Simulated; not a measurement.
Born–Oppenheimer molecular dynamics of CH₇BClNO (12 atoms, charge 0, multiplicity 1). It starts at the highest image of a converged band, a first-order saddle point between two minima.

The calculation used an electronic-structure code, RKS r2SCAN/def2-SVP.

| Property | Result |
| --- | --- |
| ensemble | NVE (velocity Verlet) |
| time step | 0.5 fs |
| steps asked | 200 |
| starting velocities drawn for | 100 K |
| seed | 5377 |

Frames 5 fs apart, positions in Å, forces in eV/Å.

Velocities at 0 fs (Å/ps):

```
B -0.99 2.30 -0.16
N -2.02 -1.29 0.43
H 3.99 -11.64 16.46
H 8.03 -1.97 3.34
O -2.57 -0.94 -0.43
H -2.41 -4.22 -1.75
C 4.23 0.94 -3.34
H 12.76 -9.16 21.26
H 7.10 -10.63 0.49
H -15.85 -7.54 3.04
Cl 0.22 1.05 0.10
H 7.47 5.03 -3.98
```

```xyz
12
Properties=species:S:1:pos:R:3:forces:R:3 time_fs=0 energy_less_start_eV=0.000 T=100
B 0.013 -0.037 0.199 0.00 0.01 -0.01
N -0.056 0.167 1.721 0.01 0.01 0.00
H -0.935 -0.071 2.178 0.00 0.00 0.00
H 0.744 -0.218 2.227 0.00 0.00 0.00
O 1.238 -0.490 -0.173 0.00 -0.01 0.00
H 1.345 -0.537 -1.131 0.00 0.00 0.00
C -1.316 -0.098 -0.624 0.00 -0.01 0.00
H -1.748 -1.115 -0.567 0.00 0.00 0.00
H -2.064 0.617 -0.252 0.00 0.00 0.00
H -1.149 0.128 -1.689 0.00 0.00 0.00
Cl 0.254 2.569 0.411 0.00 0.00 0.00
H 0.062 1.321 1.566 0.00 -0.01 0.00
12
Properties=species:S:1:pos:R:3:forces:R:3 time_fs=5 energy_less_start_eV=0.051 T=61
B 0.009 -0.026 0.198 0.21 -0.07 0.00
N -0.063 0.159 1.726 0.27 0.14 -0.03
H -0.902 -0.115 2.239 -0.14 0.18 -0.23
H 0.751 -0.211 2.215 0.14 -0.03 -0.08
O 1.225 -0.495 -0.176 0.20 0.00 0.14
H 1.331 -0.556 -1.131 -0.01 0.03 -0.06
C -1.296 -0.098 -0.637 -0.53 -0.25 0.39
H -1.677 -1.133 -0.473 -0.06 0.16 -0.26
H -2.055 0.587 -0.238 -0.08 0.07 -0.02
H -1.215 0.094 -1.715 0.19 -0.08 0.02
Cl 0.255 2.574 0.411 0.05 -0.07 0.12
H 0.087 1.341 1.547 -0.23 -0.07 0.02
12
Properties=species:S:1:pos:R:3:forces:R:3 time_fs=10 energy_less_start_eV=0.089 T=31
B 0.009 -0.017 0.197 0.14 -0.08 0.03
N -0.066 0.154 1.730 0.54 0.23 -0.25
H -0.898 -0.124 2.251 -0.06 0.09 -0.20
H 0.781 -0.208 2.184 -0.22 0.08 -0.06
O 1.216 -0.500 -0.177 0.41 -0.04 -0.03
H 1.313 -0.567 -1.136 -0.01 0.06 0.10
C -1.286 -0.102 -0.642 -0.72 0.13 0.37
H -1.627 -1.131 -0.435 -0.27 -0.22 -0.24
H -2.061 0.570 -0.232 0.06 -0.04 -0.18
H -1.237 0.046 -1.735 0.23 -0.02 0.23
Cl 0.257 2.579 0.413 0.03 -0.12 0.15
H 0.063 1.347 1.534 -0.13 -0.08 0.08
12
Properties=species:S:1:pos:R:3:forces:R:3 time_fs=15 energy_less_start_eV=0.076 T=41
B 0.012 -0.009 0.197 -0.06 -0.11 0.00
N -0.062 0.153 1.728 -0.08 0.62 -0.72
H -0.911 -0.113 2.221 -0.01 -0.12 0.00
H 0.788 -0.198 2.155 0.13 -0.08 0.36
O 1.213 -0.505 -0.178 0.40 0.00 0.10
H 1.297 -0.566 -1.135 0.07 0.01 -0.12
C -1.289 -0.106 -0.639 -0.42 -0.73 0.50
H -1.631 -1.155 -0.453 -0.09 0.25 -0.13
H -2.070 0.556 -0.260 -0.23 0.21 -0.06
H -1.205 -0.003 -1.723 0.18 0.20 -0.17
Cl 0.258 2.583 0.415 -0.04 -0.16 0.09
H 0.012 1.333 1.541 0.15 -0.10 0.15
12
Properties=species:S:1:pos:R:3:forces:R:3 time_fs=20 energy_less_start_eV=0.038 T=71
B 0.014 -0.003 0.196 -0.05 -0.07 -0.17
N -0.057 0.162 1.717 0.13 0.07 0.27
H -0.920 -0.124 2.184 0.16 -0.08 -0.04
H 0.791 -0.192 2.186 -0.42 0.17 -0.07
O 1.215 -0.510 -0.178 0.22 0.06 -0.18
H 1.294 -0.562 -1.141 0.07 -0.01 0.10
C -1.302 -0.120 -0.628 -0.32 0.27 -0.38
H -1.666 -1.151 -0.499 -0.19 -0.24 0.08
H -2.108 0.573 -0.311 0.30 -0.18 -0.15
H -1.137 -0.009 -1.723 -0.05 0.15 0.42
Cl 0.260 2.585 0.418 -0.05 -0.21 -0.03
H -0.010 1.298 1.583 0.19 0.07 0.16
12
Properties=species:S:1:pos:R:3:forces:R:3 time_fs=25 energy_less_start_eV=0.047 T=64
B 0.015 0.001 0.192 0.01 0.00 -0.19
N -0.052 0.173 1.708 -0.35 0.10 0.48
H -0.910 -0.154 2.145 -0.19 0.01 0.07
H 0.748 -0.169 2.224 0.46 -0.25 0.10
O 1.221 -0.515 -0.180 -0.06 0.18 -0.02
H 1.310 -0.560 -1.139 0.06 -0.05 -0.05
C -1.319 -0.135 -0.621 0.26 -0.46 0.00
H -1.730 -1.169 -0.534 0.16 0.30 0.01
H -2.107 0.576 -0.385 -0.20 0.28 0.27
H -1.071 0.021 -1.671 -0.07 0.00 -0.49
Cl 0.261 2.587 0.421 -0.03 -0.26 -0.13
H 0.009 1.280 1.658 -0.07 0.16 -0.05
12
Properties=species:S:1:pos:R:3:forces:R:3 time_fs=30 energy_less_start_eV=0.097 T=25
B 0.017 0.005 0.183 0.05 0.08 0.01
N -0.050 0.185 1.710 0.10 -0.33 1.16
H -0.921 -0.176 2.116 0.15 0.21 0.01
H 0.752 -0.180 2.254 -0.30 0.04 -0.48
O 1.226 -0.516 -0.183 -0.16 0.23 -0.01
H 1.339 -0.570 -1.140 -0.02 -0.04 0.01
C -1.333 -0.152 -0.618 0.40 1.13 -0.82
H -1.773 -1.153 -0.564 0.00 -0.30 0.05
H -2.116 0.610 -0.408 0.38 -0.33 0.17
H -1.034 0.045 -1.680 -0.39 -0.28 0.34
Cl 0.262 2.586 0.423 -0.03 -0.29 -0.17
H 0.015 1.290 1.720 -0.18 -0.13 -0.26
12
Properties=species:S:1:pos:R:3:forces:R:3 time_fs=35 energy_less_start_eV=0.080 T=39
B 0.019 0.010 0.175 -0.04 0.08 0.09
N -0.049 0.192 1.727 -0.47 -0.19 -0.34
H -0.923 -0.163 2.103 -0.18 -0.07 0.28
H 0.743 -0.204 2.214 0.45 -0.19 0.25
O 1.229 -0.515 -0.185 -0.13 0.23 0.10
H 1.363 -0.589 -1.139 -0.11 0.00 0.06
C -1.338 -0.154 -0.627 0.62 -0.20 0.16
H -1.800 -1.167 -0.582 0.26 0.29 0.17
H -2.075 0.605 -0.384 -0.36 0.26 0.25
H -1.072 0.020 -1.666 -0.06 0.03 -0.66
Cl 0.262 2.584 0.423 -0.07 -0.33 -0.26
H -0.014 1.281 1.728 0.09 0.08 -0.09
12
Properties=species:S:1:pos:R:3:forces:R:3 time_fs=40 energy_less_start_eV=0.064 T=51
B 0.020 0.018 0.169 -0.07 0.07 0.09
N -0.053 0.194 1.742 -0.10 -0.81 -0.29
H -0.935 -0.154 2.141 0.34 0.03 0.03
H 0.773 -0.240 2.191 -0.48 0.37 -0.08
O 1.229 -0.509 -0.186 -0.07 0.21 0.36
H 1.363 -0.609 -1.134 -0.10 0.02 -0.10
C -1.332 -0.152 -0.637 0.22 0.99 -0.46
H -1.782 -1.149 -0.558 -0.02 -0.26 0.26
H -2.074 0.618 -0.319 0.25 -0.40 -0.24
H -1.140 -0.007 -1.734 -0.15 0.07 0.62
Cl 0.262 2.579 0.422 -0.08 -0.34 -0.26
H -0.024 1.286 1.714 0.26 0.06 0.07
12
Properties=species:S:1:pos:R:3:forces:R:3 time_fs=45 energy_less_start_eV=0.044 T=67
B 0.020 0.027 0.165 -0.07 0.11 0.11
N -0.061 0.186 1.750 -0.07 0.25 -0.98
H -0.907 -0.148 2.198 -0.28 -0.07 0.09
H 0.756 -0.226 2.179 0.44 -0.17 0.31
O 1.229 -0.501 -0.183 0.00 0.13 0.11
H 1.339 -0.623 -1.135 -0.07 0.07 0.12
C -1.321 -0.138 -0.652 0.08 -0.50 0.93
H -1.750 -1.157 -0.480 0.22 0.29 -0.02
H -2.052 0.579 -0.290 -0.42 0.35 0.04
H -1.232 -0.014 -1.725 0.21 0.15 -0.53
Cl 0.262 2.572 0.420 -0.04 -0.34 -0.20
H 0.020 1.296 1.712 -0.01 -0.27 0.02
12
Properties=species:S:1:pos:R:3:forces:R:3 time_fs=50 energy_less_start_eV=0.069 T=47
B 0.019 0.039 0.163 0.08 0.38 0.08
N -0.068 0.177 1.746 0.52 -0.59 0.24
H -0.903 -0.144 2.255 0.18 0.21 -0.39
H 0.773 -0.218 2.203 -0.40 0.09 -0.32
O 1.229 -0.491 -0.176 -0.06 0.08 0.17
H 1.301 -0.623 -1.128 0.08 0.04 -0.09
C -1.310 -0.127 -0.654 -0.59 0.66 0.28
H -1.684 -1.132 -0.404 -0.14 -0.32 -0.23
H -2.084 0.579 -0.272 0.31 -0.20 -0.21
H -1.283 0.003 -1.762 0.26 -0.15 0.61
Cl 0.261 2.563 0.415 0.03 -0.35 -0.22
H 0.061 1.260 1.718 -0.28 0.16 0.08
12
Properties=species:S:1:pos:R:3:forces:R:3 time_fs=55 energy_less_start_eV=0.049 T=62
B 0.019 0.059 0.163 0.10 0.50 0.16
N -0.067 0.163 1.741 0.19 0.49 -0.27
H -0.897 -0.112 2.248 -0.44 -0.22 -0.03
H 0.757 -0.216 2.189 0.39 -0.34 0.16
O 1.228 -0.479 -0.169 -0.07 0.01 -0.14
H 1.281 -0.612 -1.125 0.16 0.04 0.05
C -1.309 -0.109 -0.646 -0.12 -0.61 0.98
H -1.637 -1.145 -0.385 -0.10 0.20 -0.34
H -2.083 0.565 -0.285 -0.30 0.30 0.14
H -1.272 -0.004 -1.724 0.27 -0.02 -0.47
Cl 0.261 2.551 0.410 0.01 -0.36 -0.22
H 0.044 1.248 1.738 -0.12 0.00 -0.02
```

Of the whole run (100 fs, mean temperature of the second half 252 K): The conserved energy stayed within 0.042 meV per atom of its start (net change 0.027 meV per atom), so the integration is sound. The kinetic energy rose, since the run started high on the potential surface and went downhill. A run of 0.1 ps of so small a system gives no equilibrium averages. The orbitals stay closed-shell, which can raise the energy where a bond breaks towards radicals; this wasn't checked here.

Run time: 6 min on 4 threads of Arm Neoverse V2 (shared host), peak memory 0.17 GiB.
